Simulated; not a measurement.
Consider the ligand exchange at the Si–C bond: `C=C(C)[SiH2][AlH2]` + `[OH][AlH2]` → `[AlH2][O][SiH2][AlH2]` + propene.

Gas-phase electronic energies from the program, PBE0-D4/def2-TZVP geometries. CBS: MP2 limit from def2 TZ/QZ plus the TZ coupled-cluster correction, frozen cores. This one scheme is used for every species. Each species was taken in one conformer, which may not be the lowest.

`C=C(C)[SiH2][AlH2]`:

```xyz
14

C     0.506   -1.458   -1.377
C     0.500   -0.335   -0.661
C     1.738    0.188    0.004
Si   -1.100    0.617   -0.414
Al   -1.797    0.595    1.945
H    -0.386   -1.837   -1.864
H     1.415   -2.043   -1.507
H     1.601    0.275    1.087
H     2.597   -0.461   -0.181
H     1.982    1.192   -0.359
H    -0.887    2.041   -0.824
H    -2.144    0.048   -1.314
H    -0.704    0.433    3.092
H    -3.321    0.745    2.374
```

`[OH][AlH2]`:

Cartesian coordinates in Å:
```
O 0.849 -0.162 -0.856
Al -0.475 0.013 0.188
H 1.755 -0.018 -0.586
H -0.236 0.436 1.696
H -1.893 -0.268 -0.443
```

`[AlH2][O][SiH2][AlH2]`:

Cartesian coordinates in Å:
```
Al -0.314 -2.449 -0.592
O 0.257 -0.991 0.017
Si 0.814 0.423 0.620
Al -0.600 2.328 -0.051
H -1.383 -3.241 0.260
H 0.245 -2.942 -1.984
H 2.225 0.632 0.166
H 0.891 0.328 2.111
H -0.258 3.807 0.427
H -1.879 2.104 -0.974
```

`C=CC`:

Z-matrix (Å, degrees):
```
C
C 1 1.490
H 1 1.095 2 111.0
H 1 1.095 2 111.0 3 118.3
H 1 1.092 2 111.5 3 -120.8
C 2 1.325 1 125.1 3 120.8
H 2 1.088 1 116.2 3 -59.2
H 6 1.084 2 121.6 1 -180.0
H 6 1.086 2 121.4 1 0.0
```

```tsv
species	CCSD/CBS(def2) energy (Eh)
`C=C(C)[SiH2][AlH2]`	-650.59233
`[OH][AlH2]`	-319.02121
`[AlH2][O][SiH2][AlH2]`	-851.92898
`C=CC`	-117.72384
```

Question: Work out ΔE.

Answer: ΔE = (-851.92898) + (-117.72384) − (-650.59233) − (-319.02121) = -0.03928 Eh = -103.1 kJ/mol. CCSD(T)/CBS gives -97.3 kJ/mol.

Largest T1 diagnostic among the species: 0.013.

The D4 term adds +7.2 kJ/mol with B3LYP and +4.1 kJ/mol with PBE0; it sums over pairs of atoms, weighted by their polarisabilities, and B3LYP, whose exchange is more repulsive, gets the larger term. From r2SCAN to r2SCAN0 (25 % exact exchange), in def2-TZVPP and without D4, ΔE moves by −3.5 kJ/mol. Leaving LDA and LC-ωPBE aside and taking each functional with its dispersion term where it has one, the values, not all of them listed here, spread over 31.6 kJ/mol, from BHLYP-D4 to revPBE-D4. LDA lies +5.1 kJ/mol from PBE without D4.

B3LYP here is the variant with VWN-RPA as its local correlation; programs differ in this.

Wall times of runs on species here (5 to 14 atoms): revPBE-D4/def2-TZVPP single point (4 runs), 0.5 to 3.1 s each; PBE-D4/def2-TZVPP single point (4 runs), 0.7 to 3.6 s each; PBE0-D4/def2-TZVPP single point (4 runs), 0.7 to 4.2 s each; LC-wPBE/def2-TZVPP single point (3 runs), 0.86 to 3.9 s each; PBE0-D4/def2-TZVP vibrational analysis (4 runs), 22 s to 2.8 min each; CCSD(T)/def2-TZVPP single point (4 runs), 2.9 s to 6.9 min each. They ran on 2 to 4 threads of AMD EPYC 9R45 or Arm Neoverse V2 (where recorded). Some hosts were shared, and the program was a development build.
